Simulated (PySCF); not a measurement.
One formula, C3H14OSi3, several structures.

PySCF, B3LYP/def2-SVPD, density fitting, gas phase; each molecule at its own PBE0-D3(BJ)/def2-SVP geometry, one conformer. Singlet excitations by full TDDFT with frozen cores, triplets by Tamm–Dancoff TDDFT and ionisation energies by ΔSCF, from the lowest of the holes tried. 

Torsions of the conformers computed, which needn't be the lowest (atom-mapped SMILES):
- `[CH3:1][CH:2]([CH3:3])[SiH2:4][SiH2:5][O:6][SiH3:7]`: C1–C2–Si4–Si5 56°, C2–Si4–Si5–O6 173°, Si4–Si5–O6–Si7 -178°
- `[CH3:1][CH2:2][CH2:3][SiH2:4][O:5][SiH2:6][SiH3:7]`: C1–C2–C3–Si4 62°, C2–C3–Si4–O5 168°, C3–Si4–O5–Si6 0°, Si4–O5–Si6–Si7 -51°
- `[CH3:1][CH2:2][Si@@H:3]([CH3:4])[O:5][SiH2:6][SiH3:7]`: C1–C2–Si3–C4 62°, C2–Si3–O5–Si6 -108°, Si3–O5–Si6–Si7 -166°
- `[CH3:1][CH2:2][CH2:3][SiH2:4][SiH2:5][O:6][SiH3:7]`: C1–C2–C3–Si4 179°, C2–C3–Si4–Si5 59°, C3–Si4–Si5–O6 176°, Si4–Si5–O6–Si7 47°
- `[CH3:1][CH2:2][C@H:3]([SiH3:4])[SiH2:5][O:6][SiH3:7]`: C1–C2–C3–Si4 65°, C2–C3–Si5–O6 -167°, C3–Si5–O6–Si7 35°

Reference: `CC(C)[SiH2][SiH2]O[SiH3]`, with HOMO energy -7.45 eV, LUMO energy -0.71 eV, lowest singlet excitation 5.83 eV, lowest triplet excitation 5.35 eV, mean polarisability 126.9 au, dipole moment 1.09 D and vertical ionisation energy 9.26 eV.

Changes against it:

```json
{"molecule": "CCC[SiH2][SiH2]O[SiH3]", "Δ electronic energy (kcal/mol)": "-1.1", "Δ HOMO energy (eV)": "+0.04", "Δ LUMO energy (eV)": "-0.04", "Δ lowest singlet excitation (eV)": "-0.11", "Δ lowest triplet excitation (eV)": "-0.13", "Δ mean polarisability (au)": "-1.2", "Δ dipole moment (D)": "+0.20", "Δ vertical ionisation energy (eV)": "+0.03"}
{"molecule": "CC[C@H]([SiH3])[SiH2]O[SiH3]", "Δ electronic energy (kcal/mol)": "0.0", "Δ HOMO energy (eV)": "-0.36", "Δ LUMO energy (eV)": "+0.42", "Δ lowest singlet excitation (eV)": "+0.77", "Δ lowest triplet excitation (eV)": "+1.04", "Δ mean polarisability (au)": "-6.3", "Δ dipole moment (D)": "+0.05", "Δ vertical ionisation energy (eV)": "+0.33"}
```

Rows whose labels were lost:

```csv
row,Δ electronic energy (kcal/mol),Δ HOMO energy (eV),Δ LUMO energy (eV),Δ lowest singlet excitation (eV),Δ lowest triplet excitation (eV),Δ mean polarisability (au),Δ dipole moment (D),Δ vertical ionisation energy (eV)
P,-13.6,-0.15,+0.34,+0.39,+0.34,-1.6,+0.19,+0.08
Q,-2.6,-0.10,+0.17,+0.21,+0.17,-2.2,+0.10,+0.07
```

Q: Which row belongs to which of `CCC[SiH2]O[SiH2][SiH3]` and `CC[Si@@H](C)O[SiH2][SiH3]`?

A: P = `CC[Si@@H](C)O[SiH2][SiH3]` and Q = `CCC[SiH2]O[SiH2][SiH3]`. P and Q are told apart most clearly by the electronic energy (-13.6 against -2.6 kcal/mol).

Run times: 5 timed runs behind this (TDDFT B3LYP/def2-SVPD; inputs of 21 atoms) needed 6.6 to 19 min of wall time each (median 12 min), on one thread of various Arm Neoverse and Intel Xeon processors. The hosts were shared, so the times are rough.
